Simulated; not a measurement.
Consider the ligand exchange at a Ga–C bond: `C[C](C)([GaH2])CO` + `NBO` → `OB[NH][GaH2]` + `CC(C)CO`.

Calculated with an electronic-structure code (gas phase, PBE0-D4/def2-TZVP geometries, no zero-point term in ΔE). CCSD(T)/CBS adds triple-zeta CCSD(T) − MP2 to the extrapolated MP2 energy (def2 sets, frozen cores). This one scheme is used for every species. DFT in def2-TZVPP. For Ga outer-core shells are correlated without core-valence functions, which leaves a few kJ/mol of doubt a bond. Scalar relativity is left out up to krypton. Each species was taken in one conformer, which may not be the lowest. Close contacts that the SMILES don't draw, and that count in the energies: O···Ga 2.22 Å in `C[C](C)([GaH2])CO`; Ga···O 2.21 Å in `OB[NH][GaH2]`.

(1) Is it downhill or uphill in electronic energy at CCSD(T)/CBS, and by how much? (Estimate.)

(2) What do these levels give: PBE, PBE0, CCSD/def2-TZVPP, MP2/def2-QZVPP, SCS-MP2/def2-QZVPP, CCSD/CBS(def2)? (Best estimate.)

Largest T1 diagnostic among the species: 0.013.

## Answers

(1) The calculation gave: Downhill: ΔE = -0.36 eV.

(2) The calculation gave: PBE -0.34, PBE0 -0.39, CCSD/def2-TZVPP -0.42, MP2/def2-QZVPP -0.35, SCS-MP2/def2-QZVPP -0.40, CCSD/CBS(def2) -0.39 eV.

The D4 term adds +0.09 eV with B3LYP and +0.05 eV with PBE0; it sums over pairs of atoms, weighted by their polarisabilities, and B3LYP, whose exchange is more repulsive, gets the larger term. In def2-TZVPP, CCSD(T) changes the Hartree–Fock value by +0.20 eV (the triples alone add +0.02 eV) and MP2 changes it by +0.23 eV. From PBE to PBE0 (25 % exact exchange), in def2-TZVPP and without D4, ΔE moves by −0.05 eV.

B3LYP here is the variant with VWN-RPA as its local correlation; programs differ in this.

Wall times of runs on species here (7 to 17 atoms): PBE0-D4/def2-TZVPP single point (4 runs), 1.8 to 4.4 s each on 2 to 4 threads, plus one NVIDIA H100 GPU for one of the runs; PBE0-D4/def2-TZVP vibrational analysis (2 runs), 62 s to 2.4 min each on 2 threads. They ran on various AMD EPYC, Arm Neoverse and Intel Xeon processors (where recorded). Some hosts and some GPUs were shared, and the program was a development build.
